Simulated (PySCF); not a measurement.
The multiplicity was assumed; other spin states weren't computed.

Delta-SCF ions had no search for a lower state. Excitations are Tamm–Dancoff values on a coarser integration grid. The basis has no diffuse functions, so Rydberg states are missing or too high.

# C13H18AlClTi with the pieces (SMILES) c1cc[cH-]c1 (charge 0, multiplicity 1)

Computed with TPSSh-D3(BJ)/def2-SVP // r2SCAN-D4/def2-SVP in PySCF.

```
Quantity                                                   Result
--------------------------------------  -------------------------
HOMO                                                     -5.82 eV
dipole moment                                              4.57 D
LUMO                                                     -2.27 eV
HOMO–LUMO gap                                             3.55 eV
S1 excitation (TDA)                                       3.26 eV
S1 oscillator strength                                      0.040
T1 excitation (TDA)                                       2.19 eV
S1–T1 gap (TDA)                                           1.07 eV
vertical ionisation energy (Delta-SCF)                    7.61 eV
total energy                                         -56000.05 eV
cost                                    very roughly 3 core-hours
```

Bonded distances (Å): Ti1–C2 2.367, Ti1–C3 2.390, Ti1–C4 2.396, Ti1–C5 2.370, Ti1–C6 2.383, Ti1–C12 2.404, Ti1–C13 2.419, Ti1–C14 2.367, Ti1–C15 2.358, Ti1–C16 2.372, Ti1–Al22 3.024, Ti1–C23 2.038, Ti1–Cl24 2.534, C2–C3 1.428, C2–C6 1.416, C2–H7 1.089, C3–C4 1.409, C3–H8 1.090, C4–C5 1.423, C4–H9 1.089, C5–C6 1.418, C5–H10 1.090, C6–H11 1.088, C12–C13 1.414, C12–C16 1.422, C12–H17 1.089, C13–C14 1.416, C13–H18 1.089, C14–C15 1.425, C14–H19 1.090, C15–C16 1.416, C15–H20 1.089, C16–H21 1.089, Al22–C23 2.077, Al22–Cl24 2.347, Al22–C27 1.971, Al22–C31 1.974, C23–H25 1.102, C23–H26 1.103, C27–H28 1.103, C27–H29 1.105, C27–H30 1.105, C31–H32 1.105, C31–H33 1.104, C31–H34 1.105. Bond angles (°): C2–Ti1–C3 34.9, C2–Ti1–C4 57.5, C2–Ti1–C5 57.8, C2–Ti1–C6 34.7, C2–Ti1–C12 130.6, C2–Ti1–C13 130.5, C2–Ti1–C14 96.6, C2–Ti1–C15 77.1, C2–Ti1–C16 96.5, C2–Ti1–Al22 136.7, C2–Ti1–C23 106.6, C2–Ti1–Cl24 134.7, C3–Ti1–C4 34.2, C3–Ti1–C5 57.6, C3–Ti1–C6 57.7, C3–Ti1–C12 137.3, C3–Ti1–C13 113.5, C3–Ti1–C14 81.9, C3–Ti1–C15 82.2, C3–Ti1–C16 114.3, C3–Ti1–Al22 139.4, C3–Ti1–C23 136.0, C3–Ti1–Cl24 105.8, C4–Ti1–C5 34.7, C4–Ti1–C6 57.5, C4–Ti1–C12 158.1, C4–Ti1–C13 124.0, C4–Ti1–C14 104.0, C4–Ti1–C15 115.3, C4–Ti1–C16 148.5, C4–Ti1–Al22 105.5, C4–Ti1–C23 119.9, C4–Ti1–Cl24 77.3, C5–Ti1–C6 34.7, C5–Ti1–C12 164.7, C5–Ti1–C13 155.0, C5–Ti1–C14 137.7, C5–Ti1–C15 134.4, C5–Ti1–C16 146.9, C5–Ti1–Al22 85.4, C5–Ti1–C23 85.8, C5–Ti1–Cl24 83.8, C6–Ti1–C12 142.7, C6–Ti1–C13 164.3, C6–Ti1–C14 131.3, C6–Ti1–C15 107.2, C6–Ti1–C16 112.3, C6–Ti1–Al22 102.0, C6–Ti1–C23 78.4, C6–Ti1–Cl24 117.7, C12–Ti1–C13 34.1, C12–Ti1–C14 57.4, C12–Ti1–C15 57.5, C12–Ti1–C16 34.6, C12–Ti1–Al22 81.1, C12–Ti1–C23 79.5, C12–Ti1–Cl24 92.7, C13–Ti1–C14 34.4, C13–Ti1–C15 57.4, C13–Ti1–C16 57.3, C13–Ti1–Al22 92.6, C13–Ti1–C23 109.6, C13–Ti1–Cl24 76.3, C14–Ti1–C15 35.1, C14–Ti1–C16 58.1, C14–Ti1–Al22 126.7, C14–Ti1–C23 136.1, C14–Ti1–Cl24 97.4, C15–Ti1–C16 34.8, C15–Ti1–Al22 138.2, C15–Ti1–C23 115.4, C15–Ti1–Cl24 131.4, C16–Ti1–Al22 105.9, C16–Ti1–C23 82.3, C16–Ti1–Cl24 127.3, Al22–Ti1–C23 43.2, Al22–Ti1–Cl24 49.0, C23–Ti1–Cl24 92.1, Ti1–C2–C3 73.4, Ti1–C2–C6 73.3, Ti1–C2–H7 121.4, C3–C2–C6 108.1, C3–C2–H7 126.3, C6–C2–H7 125.5, Ti1–C3–C2 71.7, Ti1–C3–C4 73.1, Ti1–C3–H8 120.4, C2–C3–C4 107.8, C2–C3–H8 126.0, C4–C3–H8 126.2, Ti1–C4–C3 72.7, Ti1–C4–C5 71.7, Ti1–C4–H9 118.8, C3–C4–C5 108.2, C3–C4–H9 126.1, C5–C4–H9 125.6, Ti1–C5–C4 73.6, Ti1–C5–C6 73.1, Ti1–C5–H10 118.6, C4–C5–C6 108.0, C4–C5–H10 125.8, C6–C5–H10 126.2, Ti1–C6–C2 72.1, Ti1–C6–C5 72.2, Ti1–C6–H11 121.0, C2–C6–C5 107.8, C2–C6–H11 125.6, C5–C6–H11 126.6, Ti1–C12–C13 73.5, Ti1–C12–C16 71.5, Ti1–C12–H17 119.8, C13–C12–C16 108.2, C13–C12–H17 125.7, C16–C12–H17 126.1, Ti1–C13–C12 72.4, Ti1–C13–C14 70.8, Ti1–C13–H18 119.7, C12–C13–C14 108.3, C12–C13–H18 125.7, C14–C13–H18 125.9, Ti1–C14–C13 74.8, Ti1–C14–C15 72.1, Ti1–C14–H19 120.1, C13–C14–C15 107.7, C13–C14–H19 126.0, C15–C14–H19 126.3, Ti1–C15–C14 72.8, Ti1–C15–C16 73.1, Ti1–C15–H20 120.9, C14–C15–C16 108.2, C14–C15–H20 125.8, C16–C15–H20 126.0, Ti1–C16–C12 73.9, Ti1–C16–C15 72.0, Ti1–C16–H21 119.7, C12–C16–C15 107.7, C12–C16–H21 126.1, C15–C16–H21 126.2, Ti1–Al22–C23 42.2, Ti1–Al22–Cl24 54.6, Ti1–Al22–C27 122.9, Ti1–Al22–C31 118.3, C23–Al22–Cl24 96.6, C23–Al22–C27 112.0, C23–Al22–C31 114.2, Cl24–Al22–C27 106.4, Cl24–Al22–C31 105.8, C27–Al22–C31 118.7, Ti1–C23–Al22 94.6, Ti1–C23–H25 121.5, Ti1–C23–H26 122.0, Al22–C23–H25 101.3, Al22–C23–H26 103.1, H25–C23–H26 108.4, Ti1–Cl24–Al22 76.5, Al22–C27–H28 114.6, Al22–C27–H29 110.9, Al22–C27–H30 110.8, H28–C27–H29 106.9, H28–C27–H30 106.7, H29–C27–H30 106.5, Al22–C31–H32 110.5, Al22–C31–H33 113.7, Al22–C31–H34 112.3, H32–C31–H33 106.4, H32–C31–H34 106.4, H33–C31–H34 107.1.
Charge 0, spin multiplicity 1.
